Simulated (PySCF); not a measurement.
# ³³S chemical shifts

Level of theory: GIAO PBE0/pcSseg-1 shieldings, GFN2-xTB geometry, in PySCF 2.14.0 with density-fitted response routines (rapidly exchanging positions averaged, relativity neglected, one computed conformer, no solvent model).

Shieldings were converted by a linear fit to measured shifts: ³³S: δ = 158.28 − 0.937σ (rms 33.3 ppm, 20 shifts vs sulfate, solution or neat liquid). Occasional misses reach two or three times the rms, and more in compound classes unlike the fitted ones.

Problem. Give the ³³S shifts of `Cc1cc(S(=O)(=O)Cl)sc1C`.

Solution. 
```
                                                                 compound               environment  δ (ppm)
[CH3:1][c:2]1[cH:3][c:4]([S:5](=[O:6])(=[O:7])[Cl:8])[s:9][c:10]1[CH3:11]       S5: sulfonyl sulfur      -23
[CH3:1][c:2]1[cH:3][c:4]([S:5](=[O:6])(=[O:7])[Cl:8])[s:9][c:10]1[CH3:11]  S9: aromatic ring sulfur      -77
```

Problem. Order these by ³³S shift, lowest first.
A. CSc1cpccc1C
B. C[C@H]([C@@H](C)[SiH3])S(=O)(=O)Cl
C. COc1ccsc1
D. CSc1ccoc1
E. CN=C=S

Solution. E (-534 ppm, thione sulfur), D (-346 ppm, sulfide sulfur), A (-289 ppm, sulfide sulfur), C (-143 ppm, aromatic ring sulfur), B (27 ppm, sulfonyl sulfur).

Time and hardware: 6 timed runs behind this (PBE0/pcSseg-1 NMR shielding; inputs of 7 to 20 atoms) took 12 s to 3 min of wall time each (median 27 s), on one thread of Arm Neoverse V2 (where recorded). Some hosts were shared with other jobs.
